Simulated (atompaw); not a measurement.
## What the settings do to the PAW (atompaw) potential of Rn (Z = 86)

Base potential:

atompaw 4.2.0.5 input, output lines left out:

```
Rn 86
GGA-PBESOL scalarrelativistic loggrid 2001 logderivrange -5 5 251
6 6 5 4 0 0
0 0 0
c
c
c
c
c
v
c
c
c
c
v
c
c
v
c
2
1.80 1.55 1.50 1.75
y
-1
n
y
3.5
n
y
-2.1
n
custom polynom vanderbiltortho sinc
3 0 vpsmatchnc
1.80
1.80
1.80
1.80
1.20
1.20
```

Cutoffs, loose and tight: the cutoffs (Ry, on a coarse ladder) from which the occupation-weighted sum of valence levels, in a spherical-Bessel basis at the reference potential, stays within 10 and 1 mRy of its value at 400 Ry. They see the waves, projectors and local potential, not the compensation charge or the core. A dash means not determined.

A true bound ghost makes a file unfit for plane-wave use even where its test errors are small: the radial tests pick states by their node count and pass the ghost by.

```csv
change,outcome,"cutoff, loose","cutoff, tight",bound ghosts
base,generated,90 Ry,140 Ry,"s, p"
wave 6s channel at -1 Ry: rc 1.80 bohr becomes 6s channel at -1 Ry: rc 1.32 bohr,failed: atompaw: The overlap operator has at least one negative eigenvalue!,–,–,–
wave 6s (bound): rc 1.80 bohr becomes 6s (bound): rc 1.30 bohr,failed: atompaw: The overlap operator has at least one negative eigenvalue!,–,–,–
wave 6s channel at -1 Ry: rc 1.80 bohr becomes 6s channel at -1.22 Ry: rc 1.80 bohr,generated,90 Ry,140 Ry,"s, p"
"augmentation sinc compensation charge, radius 1.30 bohr; PAW radius 1.80 bohr; waves and projectors: custom polynom vanderbiltortho",generated,90 Ry,140 Ry,"s, p"
"local potential troulliermartins scheme with l = 3 at 0 Ry, radius 1.50 bohr",generated,90 Ry,140 Ry,"s, p"
"core [Xe] 4f14 5d10, valence charge 8; reference 6s2 6p6; waves now 6s (bound): rc 2.25 bohr; 6s channel at 0.1 Ry: rc 1.65 bohr; 6p (bound): rc 2.25 bohr; 6p channel at 0.1 Ry: rc 2.25 bohr; local potential vpsmatchnc scheme with l = 2 at 0 Ry, radius 1.90 bohr; core correction smooth core density matched at 1.65 bohr; augmentation sinc compensation charge, radius 1.70 bohr; PAW radius 2.25 bohr; waves and projectors: custom polynom vanderbiltortho",failed: atompaw: The overlap operator has at least one negative eigenvalue!,–,–,–
"augmentation sinc compensation charge, radius 1.55 bohr; PAW radius 1.80 bohr; waves and projectors: custom rrkj gramschmidtortho",failed: atompaw: The overlap operator has at least one negative eigenvalue!,–,–,–
"local potential vpsmatchnc scheme with l = 3 at 0 Ry, radius 0.76 bohr",failed: atompaw: The overlap operator has at least one negative eigenvalue!,–,–,–
"all radii scaled by about 1.10 (s 1.98, p 1.98, d 1.32 bohr); local potential vpsmatchnc scheme with l = 3 at 0 Ry, radius 1.64 bohr; augmentation sinc compensation charge, radius 1.70 bohr; PAW radius 1.98 bohr; waves and projectors: custom polynom vanderbiltortho; core correction smooth core density matched at 1.92 bohr",failed: atompaw: The overlap operator has at least one negative eigenvalue!,–,–,–
```

Q: What comes out with this change to the base: functional PBE?

A: outcome: generated; cutoff, loose: 90 Ry; cutoff, tight: 120 Ry; bound ghosts: s, p.

Timing: 11 timed runs behind this (6 unconverged or failed) lasted 5.9 to 6.5 s of wall time each (median 6.1 s), on one thread (processor not recorded).
